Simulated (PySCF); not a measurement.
## Computed properties of CH6BClOSi, SMILES ClB(C)O[SiH3]

CH6BClOSi, SMILES CB(Cl)O[SiH3]. The structure is a stationary point at r2SCAN-D4/def2-SVP. This is a generated structure with no PubChem entry under its InChIKey; it may be hypothetical. One conformer was computed; it need not be the lowest. All values are computed for the isolated molecule unless a solvent is named; none is compared with measurement here.

**Structure.** All 27 harmonic modes at r2SCAN-D4/def2-SVP (PySCF) are real, so it is a minimum. With heavy atoms numbered as in [B:1]([Cl:2])([CH3:3])[O:7][SiH3:8], the shortest bond between them is B1–O7 at 1.349 Å and the longest B1–Cl2 at 1.788 Å.

**Vibrations.** The strongest infrared lines (harmonic, unscaled, degenerate partners summed) lie at 973 cm⁻¹ (479 km/mol, H 82 %, Si 14 %), 1393 cm⁻¹ (465 km/mol, H 45 %, B 30 %, O 21 %), 1455 cm⁻¹ (263 km/mol, H 57 %, B 25 %, O 12 %). The softest mode is at 29 cm⁻¹ and the zero-point energy is 45.1 kcal/mol.

**Electronic structure.** CAM-B3LYP/def2-TZVP (PySCF) places the frontier levels at -10.06 and 0.87 eV, a gap of 10.93 eV, and gives a dipole moment of 2.40 D and a mean polarisability of 65.8 bohr³. PBE/def2-TZVP (PySCF) at the same geometry gives -7.24 and -1.08 eV, so its gap is 4.77 eV narrower. An orbital gap is neither the optical nor the fundamental gap.

**Excitations.** TDA-M06-2X/def2-SVPD (PySCF) has S1 at 7.08 eV (175 nm, f = 0.001, dark); the most intense of the 10 singlets computed lies at 8.15 eV (f = 0.24). T1 (TDA) is at 6.78 eV, 0.30 eV under S1. TDA-PBE/def2-SVPD (PySCF) puts S1 at 6.21 eV. No vertical singlet excitation falls in the visible range (under 3.1 eV).

**NMR.** GIAO shifts at HF/pcSseg-1 (PySCF) (non-relativistic, atoms alike by connectivity averaged): ¹³C at 6.9 ppm against TMS; ¹H from 1.0 to 4.9 ppm against TMS; ²⁹Si at -41.1 ppm against TMS; ¹¹B at 32.2 ppm against BF3. Without spin–orbit terms, shifts of atoms bonded to Cl or Br come out too high.
